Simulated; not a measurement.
A set of 12 reactions (ligand exchange), with CCSD(T)/CBS values in kJ/mol:

```
                                                           reaction      ΔE
                  `CN[Si](O)(F)Cl` + NH₃ → `N[Si](O)(F)Cl` + CH₃NH₂     3.4
`C[O][Al]([OH])[O][SiH3]` + H₂S → `[OH][Al]([SH])[O][SiH3]` + CH₃OH    18.1
                                  `CC1NB1S` + NH₃ → `CC1NB1N` + H₂S   -22.9
              `Cl[SiH2]BBr` + `[SiH3]S` → `[SiH3]S[SiH2]Cl` + `BBr`   -85.4
                     `N[Si](F)(F)F` + CH₃OH → `CO[Si](N)(F)F` + H–F    33.5
     `C[SiH2][Se]C` + `[SiH3][SeH]` → `C[Se][Se][SiH3]` + `C[SiH3]`    45.7
     `[BH2][AlH][CH2]OC` + `N=C(N)F` → `BNC(=N)F` + `CO[CH2][AlH2]`  -161.6
      `N[SiH](F)F` + `N[SiH](Cl)Cl` → `F[SiH](F)N[SiH](Cl)Cl` + NH₃    -5.5
                     `[NH2][Cd][F]` + CH₃OH → `C[O][Cd][NH2]` + H–F    40.2
           `C[Si](F)(Cl)[SeH]` + CH₃OH → `CO[Si](F)(Cl)[SeH]` + CH₄  -104.4
            `CC([SiH3])BF` + `B[SiH2]O` → `B[SiH2]OBF` + `CC[SiH3]`  -134.9
     `[OH][GeH]([SH])[CH2]F` + H₂Se → `[OH][GeH]([SH])[SeH]` + `CF`   -90.0
```

Isolated molecules relaxed with PBE0-D4/def2-TZVP; ΔE leaves out vibrations. CCSD(T)/CBS adds triple-zeta CCSD(T) − MP2 to the extrapolated MP2 energy (def2 sets, frozen cores). This one scheme is used for every species. Functionals use def2-TZVPP. B3LYP here is the variant with VWN-RPA as its local correlation; programs differ in this. Elements past krypton have def2 core potentials. For Br, Cd, Ge, Se outer-core shells are correlated without core-valence functions, which leaves a few kJ/mol of doubt a bond. Scalar relativity is left out up to krypton. Each species was taken in one conformer, which may not be the lowest.

Q: Give the mean, mean absolute and largest difference (level minus CCSD(T)/CBS, kJ/mol) for: B3LYP-D4, ωB97X-V, ωB97M-V, PBE, r2SCAN, B3LYP, HF/def2-TZVPP, MP2/def2-TZVPP, SCS-MP2/def2-TZVPP, CCSD/def2-TZVPP, SCS-MP2/def2-QZVPP, HF/CBS(def2), MP2/CBS(def2), CCSD/CBS(def2). (Estimate.)

A: Computed: 
| level | mean | mean absolute | largest |
| --- | --- | --- | --- |
| B3LYP-D4 | -0.7 | 3.4 | -9.8 |
| ωB97X-V | 1.5 | 2.4 | 7.9 |
| ωB97M-V | 0.5 | 2.2 | 6.2 |
| PBE | 5.3 | 8.3 | 29.2 |
| r2SCAN | 2.7 | 3.9 | 19.8 |
| B3LYP | 1.2 | 6.3 | 10.9 |
| HF/def2-TZVPP | -3.7 | 12.2 | -34.3 |
| MP2/def2-TZVPP | -2.2 | 3.5 | -10.6 |
| SCS-MP2/def2-TZVPP | -2.0 | 3.5 | -13.2 |
| CCSD/def2-TZVPP | 0.1 | 3.2 | -5.9 |
| SCS-MP2/def2-QZVPP | -2.0 | 3.3 | -13.0 |
| HF/CBS(def2) | -3.7 | 12.8 | -35.3 |
| MP2/CBS(def2) | -2.4 | 3.6 | -11.9 |
| CCSD/CBS(def2) | 0.0 | 2.2 | -4.9 |

The largest T1 diagnostic in the set is 0.016, for `[NH2][Cd][F]` (customary mark 0.02).

CCSD(T)/CBS is a level of theory with its own doubt, and the functionals carry their triple-zeta basis error, so these figures describe this set and don't rank the functionals.

Wall-clock times of runs on species here (2 to 13 atoms): PBE0-D4/def2-TZVPP single point (41 runs), 0.15 to 7.5 s each on 2 to 4 threads, plus one NVIDIA H100 GPU for 3 of the runs; wB97X-V/def2-TZVPP single point (41 runs), 0.4 to 18 s each on 2 to 4 threads, plus one NVIDIA H100 GPU for 3 of the runs; MP2/def2-QZVPP single point (30 runs), 3.2 to 47 s each on 2 to 4 threads, plus one NVIDIA H100 GPU for 3 of the runs; PBE0-D4/def2-TZVP vibrational analysis (34 runs), 1.2 s to 5.4 min each on 2 to 4 threads, plus one NVIDIA H100 GPU for one of the runs. They ran on various AMD EPYC, Arm Neoverse and Intel Xeon processors (where recorded). Some hosts and some GPUs were shared, and the program was a development build.
